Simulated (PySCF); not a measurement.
Several molecules and their computed UV-vis stick spectra, shuffled. Computed, not measured: PySCF 2.14.0, density-fitted response routines, TDDFT CAM-B3LYP/def2-SVPD, vertical, gas phase, core orbitals frozen in the response. Geometries: GFN2-xTB; one conformer of each isolated species. Triplets are in the Tamm–Dancoff approximation.

A. `FC(C)=C1C=C1`
B. `Cc1nc(F)c(Cl)[nH]1`
C. `FC=C(F)F`
D. `N#C[C@@H]1[C@H]2C[C@@H]3[C@H]2[C@H]13`
E. `CS[SiH]1N[SiH2]N1`

Lowest singlet levels (six at most, fewer where fewer were computed) with oscillator strengths:

1. 5.80 eV (f 0.000); 5.96 eV (f 0.000); 6.10 eV (f 0.273); 6.82 eV (f 0.001); 7.04 eV (f 0.007); 7.10 eV (f 0.004); T1 4.19 eV
2. 4.20 eV (f 0.015); 5.61 eV (f 0.000); 6.16 eV (f 0.002); 6.36 eV (f 0.007); 6.59 eV (f 0.000); 6.89 eV (f 0.001); T1 3.12 eV
3. 5.77 eV (f 0.046); 5.86 eV (f 0.000); 6.08 eV (f 0.000); 6.29 eV (f 0.044); 6.64 eV (f 0.059); 6.69 eV (f 0.003); T1 5.42 eV
4. 6.68 eV (f 0.013); 7.42 eV (f 0.009); 7.92 eV (f 0.351); 8.40 eV (f 0.000); 9.44 eV (f 0.008); 9.73 eV (f 0.013); T1 4.53 eV
5. 7.58 eV (f 0.001); 7.64 eV (f 0.002); 7.68 eV (f 0.002); 7.90 eV (f 0.007); 7.99 eV (f 0.005); 8.11 eV (f 0.013); T1 6.42 eV

Question: Match each spectrum to its molecule.

Answer: 1 = B, 2 = A, 3 = E, 4 = C, 5 = D.
- A: S1 at 4.20 eV, HOMO→LUMO (99%); Löwdin shares by element: HOMO carbon 78% or more (atoms not listed hold the other 21%); LUMO carbon 84% or more, hydrogen 8% or more; HOMO -7.11 and LUMO 0.41 eV; point group Cs, 2 of its 6 listed states under f = 0.0005.
- B: S1 at 5.80 eV, HOMO→LUMO+2 (60%), HOMO→LUMO (23%); Löwdin shares by element: HOMO carbon 59% or more, chlorine 16% (atoms not listed hold the other 26%); LUMO carbon 28% or more, hydrogen 25% or more, chlorine 16% (atoms not listed hold the other 32%); HOMO -7.84 and LUMO 0.90 eV; point group Cs, 2 of its 6 listed states under f = 0.0005.
- C: S1 at 6.68 eV, HOMO→LUMO (72%), HOMO→LUMO+2 (15%); Löwdin shares by element: HOMO carbon 61%, fluorine 27% or more; LUMO carbon 67%, fluorine 11% or more, hydrogen 8%; HOMO -9.27 and LUMO 1.07 eV; point group Cs, 1 of its 6 listed states under f = 0.0005.
- D: S1 at 7.58 eV, HOMO→LUMO (24%), HOMO→LUMO+1 (24%); Löwdin shares by element: HOMO carbon 72% or more (atoms not listed hold the other 28%); LUMO carbon 24% or more, hydrogen 18% or more (atoms not listed hold the other 58%); HOMO -9.28 and LUMO 1.25 eV.
- E: S1 at 5.77 eV, HOMO-1→LUMO (60%), HOMO→LUMO (36%); Löwdin shares by element: HOMO sulfur 65%, nitrogen 14%, carbon 9%; LUMO silicon 38%, hydrogen 10% or more, sulfur 10% (atoms not listed hold the other 43%); HOMO -8.08 and LUMO 0.60 eV; point group Cs, 2 of its 6 listed states under f = 0.0005.
B and E have S1 within 0.03 eV of each other; their strongest listed levels stand at 6.10 eV (f 0.273) and 6.64 eV (f 0.059).

Time and hardware: 5 timed runs behind this (TDDFT CAM-B3LYP/def2-SVPD; inputs of 6 to 15 atoms) took 6.7 to 70 s of wall time each (median 35 s), on one thread of Arm Neoverse V2 or Intel Xeon (where recorded). Some hosts were shared, so the times are rough.
